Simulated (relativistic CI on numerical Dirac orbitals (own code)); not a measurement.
# Forbidden lines of Es21+

Computed by Dirac-Coulomb-Breit CI, orbitals from a KLI potential per configuration, a model potential for QED, unscaled Slater integrals (own radial code, finite nucleus).

CI space (outside the closed core [Kr] 4d10 4f14): 5s2 5p6 5d10, 5s2 5p6 5d9 5f, 5s2 5p6 5d9 6s, 5s2 5p6 5d9 5g, 5s2 5p5 5d10 5f, 5s2 5p6 5d9 6p, 5s2 5p6 5d9 6d, 5s2 5p5 5d10 5g, 5s 5p6 5d10 5f. Double excitations out of closed p, d and f shells are left out; levels of such configurations are missing from the list, as are those of other unlisted configurations, and high levels can miss mixing partners.

```
λ vac (nm)                      Lower                      Upper  Type   A (s⁻¹)        gf  Branching (%)
    8.5456      5s2 5p6 5d10 1S_0 [1]   5s2 5p6 5d9 6s 3D_2 [13]    E2  1.02e+07  5.60e-05           99.4
    8.6380      5s2 5p6 5d10 1S_0 [1]  5s2 5p6 5d9 5f 1D°_2 [11]    M2  2.74e+04  1.53e-07           18.9
    9.5561      5s2 5p6 5d10 1S_0 [1]    5s2 5p6 5d9 6s 1D_2 [3]    E2  8.22e+06  5.63e-05          100.0
    71.260   5s2 5p6 5d9 5f 3H°_6 [8]  5s2 5p6 5d9 5f 1H°_5 [21]    M1  2.87e+04  2.40e-05           81.9
    82.304   5s2 5p6 5d9 5f 3H°_5 [6]  5s2 5p6 5d9 5f 3H°_4 [18]    M1  2.34e+04  2.14e-05           75.4
    84.997    5s2 5p6 5d9 6s 1D_2 [3]   5s2 5p6 5d9 6s 3D_1 [12]    M1  3.00e+04  9.74e-06           78.1
    86.739  5s2 5p6 5d9 5f 3F°_4 [14]  5s2 5p6 5d9 5f 1H°_5 [21]    M1  9.22e+02  1.14e-06            2.6
    94.297  5s2 5p6 5d9 5f 3G°_5 [15]  5s2 5p6 5d9 5f 1H°_5 [21]    M1  4.86e+03  7.12e-06           13.9
    98.128  5s2 5p6 5d9 5f 3G°_4 [10]  5s2 5p6 5d9 5f 3H°_4 [18]    M1  3.85e+03  5.00e-06           12.4
    102.64    5s2 5p6 5d9 6s 3D_3 [2]   5s2 5p6 5d9 5f 3H°_5 [6]    E3  7.07e-06  1.23e-14           39.7
    112.85    5s2 5p6 5d9 6s 1D_2 [3]   5s2 5p6 5d9 5f 3H°_5 [6]    E3  1.07e-05  2.25e-14           60.2
    160.92    5s2 5p6 5d9 6s 3D_3 [2]   5s2 5p6 5d9 5f 3P°_0 [4]    E3  1.23e-06  4.78e-16           91.2
    187.51    5s2 5p6 5d9 6s 1D_2 [3]   5s2 5p6 5d9 5f 3P°_0 [4]    M2  1.19e-07  6.29e-17            8.8
    205.17   5s2 5p6 5d9 5f 3H°_5 [6]  5s2 5p6 5d9 5f 3G°_5 [15]    M1  1.21e+02  8.43e-07           31.8
    291.68   5s2 5p6 5d9 5f 3H°_6 [8]  5s2 5p6 5d9 5f 3G°_5 [15]    M1  1.92e+01  2.69e-07            5.0
    343.10  5s2 5p6 5d9 5f 3G°_4 [10]  5s2 5p6 5d9 5f 3G°_5 [15]    M1  2.41e+02  4.67e-06           63.0
    691.73   5s2 5p6 5d9 5f 3H°_5 [6]   5s2 5p6 5d9 5f 3H°_6 [8]    M1  3.98e+01  3.72e-06          100.0
```

Terms are leading LS components. Brackets give the number of a level in order of energy, since labels repeat. The list gives strong lines, with weight on those to low levels. Levels whose partners in the same complex of configurations lie outside the list can be far off, and so can their lines. Rates are taken at the computed energies, electric ones in the length gauge.

At this charge energies of transitions that change n are usually good to better than 1 %, and those within a shell (Δn = 0) to a few per cent.

Problem. From the table, what is the radiative lifetime of 5s2 5p6 5d9 5f 1H°_5?

Solution. The listed rates from this level add up to about 3.45e+04 s⁻¹, 98 % of its decay; with all channels τ = 2.86e-05 s.

LS names give the leading component of a level, which can be under half, so a name can repeat, a term be missing and a line seem to break the LS rules.

The calculation behind this took 1.3 s (wall time) on one thread of Arm Neoverse N1. The host was shared, so the time is rough.
